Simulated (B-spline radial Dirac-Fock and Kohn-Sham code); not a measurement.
## Core-level shifts of dubnium with charge state

These are calculated numbers from a radial finite-basis atomic code; the model is ΔSCF Dirac-Fock with Breit, self-energy and vacuum polarisation, finite nucleus, configuration average. Each ion is free and in its tabulated ground configuration. Electron correlation is not included.

Reference: Db⁹⁹⁺, [He] 2s2 2p2, with K 175203.9 eV. Shifts from it, in eV (a dash: the subshell is empty, belongs to an open shell averaged over j, or its hole state is left out as unreliable):

| ion | configuration | K |
| --- | --- | --- |
| Db¹⁰⁰⁺ | [He] 2s2 2p1 | +832.9 |
| Db¹⁰¹⁺ | [He] 2s2 | +1672.9 |
| Db¹⁰³⁺ | 1s2 | ? |
| Db¹⁰⁴⁺ | 1s1 | +6232.1 |

Question: Give the missing shifts for Db¹⁰³⁺.

Answer: K +3301.7 (eV).
